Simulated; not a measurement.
`BSC` + `CNC` → `BN(C)C` + CH₃SH at 600 K and 1 bar (ligand exchange at a B–S bond).

Gas-phase electronic energies from the program, PBE0-D4/def2-TZVP geometries. CCSD(T)/CBS adds triple-zeta CCSD(T) − MP2 to the extrapolated MP2 energy (def2 sets, frozen cores). This one scheme is used for every species.

```
 species  CCSD(T)/CBS energy (Eh)  H − E (kJ/mol)  S (J/(mol·K))
   `BSC`               -463.64092           199.3          349.7
   `CNC`               -135.00321           284.6          333.5
`BN(C)C`               -160.43703           327.8          370.0
   CH₃SH               -438.22835           152.3          296.8
```

H − E and S are ideal-gas, rigid-rotor, harmonic terms from PBE0-D4/def2-TZVP. 1 Eh = 2625.50 kJ/mol, R = 8.31446 J/(mol·K).

Problem. By hand: ΔE, ΔH, ΔS and ΔG.

Solution. ΔE = (-160.43703) + (-438.22835) − (-463.64092) − (-135.00321) = -0.02125 Eh = -55.8 kJ/mol. Δ(H − E) = 327.8 + 152.3 − 199.3 − 284.6 = -3.8, so ΔH = -59.6 kJ/mol. ΔS = 370.0 + 296.8 − 349.7 − 333.5 = -16.4 J/(mol·K). ΔG = -59.6 − 600 × (-16.4)/1000 = -49.8 kJ/mol.

Problem. By hand: the equilibrium constant, and the temperature at which ΔG would vanish if ΔH and ΔS stayed fixed.

Solution. log₁₀ K = −ΔG/(RT ln 10) = 4.3. ΔG = 0 at ΔH/ΔS = 3634 K, far beyond where these terms or the molecules hold.

ΔH outweighs TΔS. A doubt of 5 kJ/mol in ΔE shifts log₁₀ K by 0.4 here. These are equilibria of isolated gas molecules and say nothing of rates. Largest T1 diagnostic: 0.014 (customary marks: 0.02 for closed shells, 0.045 for open ones).

Wall times of runs on species here (6 to 12 atoms): PBE0-D4/def2-TZVP relaxation (4 runs), 2.7 to 36 s each; PBE0-D4/def2-TZVP vibrational analysis (4 runs), 7.5 s to 5 min each. They ran on 2 to 4 threads of Intel Xeon 6975P-C (where recorded). Some hosts were shared with other jobs. The program was a development build.
